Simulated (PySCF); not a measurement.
Cartesian coordinates in Å; atom numbers follow the order of the lines, from 1:
```xyz
7

Cu   -0.0207   -0.0043    0.8883
C    -0.0726    0.0034    2.7629
O    -0.1092    0.0018    3.8904
Si    0.0386   -0.0030   -1.4267
H     1.3831    0.3594   -2.0013
H    -0.9204    0.9721   -2.0584
H    -0.2988   -1.3295   -2.0552
```

Level of theory: coordinates at the PBE0-D3(BJ)/def2-SVP level, σ from GIAO-B3LYP/pcSseg-1 (pcSseg-2 on Cu), in PySCF 2.14 (averaged over atoms made equivalent by symmetry, fast rotation or ring inversion, single conformer, gas phase, relativity neglected).

References, each an isolated molecule treated in the same way: ¹³C (σref 179.24) and ¹H (σref 31.38) and ²⁹Si (σref 337.86) vs TMS; ¹⁷O (σref 334.04) against H2O.

| atoms | nucleus | count | δ (ppm) |
| --- | --- | --- | --- |
| C2 | ¹³C | 1 | 157.9 |
| Si4 | ²⁹Si | 1 | ? |
| H5/H6/H7 | ¹H | 3 | 2.71 |
| O3 | ¹⁷O | 1 | ? |

Problem. Estimate the values marked ?.

Solution. 
- O3: 355.7 ppm, oxygen bonded to C
- Si4: -135.2 ppm, silicon bonded to Cu, 3 H

Shifts are as computed, not scaled to solution data. Of 1211 compounds with measured shifts, 218 miss one by over three times the rms of a fit or turn the order of signals round; such compounds aren't used in these exercises. Unscaled 17O shifts of doubly bonded oxygen tend to come out too high, by tens of ppm or more. Experimental scales use liquid or dissolved standards, which lie at an offset from isolated H2O (liquid H2O: subtract about 36 ppm).

Timing: the B3LYP/pcSseg-1 Cu:pcSseg-2 NMR shielding run behind this (7 atoms in its input) took 8.2 s on one thread (processor not recorded).
